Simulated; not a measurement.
Results of a calculation; reference values are marked as such.
Task: Coulomb parameter of the 5d shell of neutral rhenium in the model configuration [Xe] 4f14 5d4 6s2 6p1, as a second difference U = [E(n + 0.25) + E(n - 0.25) - 2 E(n)] / (0.25)^2 with all orbitals relaxed. "Bare": the charge of the atom changes with n. "Screened": the 6p shell takes up the change at fixed total charge, which measures U(5d,5d) + U(6p,6p) - 2 U(5d,6p). Code: a radial shooting solver on a logarithmic mesh with Libxc functionals. Model: scalar-relativistic Kohn-Sham, LDA (Slater exchange, Perdew-Wang correlation), spin-unpolarised, spherical densities, finite nucleus; Fermi nuclear charge, rms radius 5.3698 fm. Estimate both.

Result: U(bare) = 8.762 eV, U(screened by 6p) = 2.145 eV, against the Slater integral F0(5d,5d) = 13.638 eV with frozen orbitals. The step up makes a negative ion, whose loosely bound charge lowers the bare value.

Cost: 5 timed runs behind this needed 0.22 to 0.27 s of wall time each (median 0.24 s), on one thread (processor not recorded).
